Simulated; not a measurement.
All-electron atom: the argon ion Ar3+ in [Ne] 3s2 3p(up 1.75, down 1.25) (fractional occupations, a model configuration). All-electron calculation, scalar-relativistic Kohn-Sham, PBE, spin-polarised, spherical densities, finite nucleus; Fermi nuclear charge, rms radius 3.4274 fm. Program: a radial shooting solver on a logarithmic mesh with Libxc functionals.

Unscreened Slater integrals over Kohn-Sham orbitals (cm^-1). They are taken over the spin-up orbitals.

integral    value
F0(3p,3p)  141900
F2(3p,3p)   72298
F0(3p,3s)  147170
G1(3p,3s)   98554
F0(3p,2p)  191870
F2(3p,2p)   36055
G0(3p,2p)   14562
G2(3p,2p)   14790
F0(3s,3s)  153130
F0(3s,2p)  202680
G1(3s,2p)   16305
F0(2p,2p)  535420
F2(2p,2p)  249200

Derived for the open shells (J is the average intra-shell exchange parameter used in DFT+U). 3p: J = F2/5 = 14460 cm^-1.

The calculation behind this took 0.11 s (wall time) on one thread (processor not recorded).
